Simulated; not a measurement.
`C[CH](C)[Ga]([OH])[OH]` + `CN[SiH2]Cl` → `CC(C)N(C)[SiH2]Cl` + `[OH][GaH][OH]`  (substitution at a C–Ga bond)

Gas-phase electronic energies from the program, PBE0-D4/def2-TZVP geometries. CCSD(T)/CBS is the MP2 limit (def2-TZVPP, def2-QZVPP) plus CCSD(T) − MP2 in def2-TZVPP, frozen cores. Functionals use def2-TZVPP. B3LYP here is the variant with VWN-RPA as its local correlation; programs differ in this. For Ga outer-core shells are correlated without core-valence functions, which leaves a few kJ/mol of doubt a bond. Scalar relativity is left out up to krypton. Each species was taken in one conformer, which may not be the lowest.

```json
{"level": "PBE-D4", "ΔE (kJ/mol)": "33.3"}
{"level": "ωB97M-V", "ΔE (kJ/mol)": "29.1"}
{"level": "PBE", "ΔE (kJ/mol)": "40.2"}
{"level": "r2SCAN", "ΔE (kJ/mol)": "34.7"}
{"level": "B3LYP", "ΔE (kJ/mol)": "42.0"}
{"level": "MP2/def2-TZVPP", "ΔE (kJ/mol)": "32.3"}
{"level": "HF/def2-QZVPP", "ΔE (kJ/mol)": "34.0"}
{"level": "SCS-MP2/def2-QZVPP", "ΔE (kJ/mol)": "35.2"}
```

(1) What does CCSD(T)/CBS give? (Best estimate.)

Largest T1 diagnostic among the species: 0.015.

## Answers

(1) The calculation gave: +37.4 kJ/mol. The listed levels differ from it by -4.1, -8.3, 2.8, -2.7, 4.6, -5.1, -3.4, -2.2 kJ/mol.

The D4 term adds −10.2 kJ/mol with B3LYP and −6.2 kJ/mol with PBE0; it sums over pairs of atoms, weighted by their polarisabilities, and B3LYP, whose exchange is more repulsive, gets the larger term.

CCSD(T)/CBS has its own doubt, a few kJ/mol and more with outer-core shells, so smaller differences from it don't rank the levels.

Wall-clock times of runs on species here (6 to 19 atoms): PBE0-D4/def2-TZVPP single point (4 runs), 1.1 to 3.6 s each on 2 to 4 threads, plus one NVIDIA H100 GPU for 2 of the runs; PBE0-D4/def2-TZVP vibrational analysis (2 runs), 31 s to 2.5 min each on 2 to 4 threads. They ran on AMD EPYC 7R13 or Arm Neoverse V1 (where recorded). Some hosts and some GPUs were shared, so the times are rough. The program was a development build.
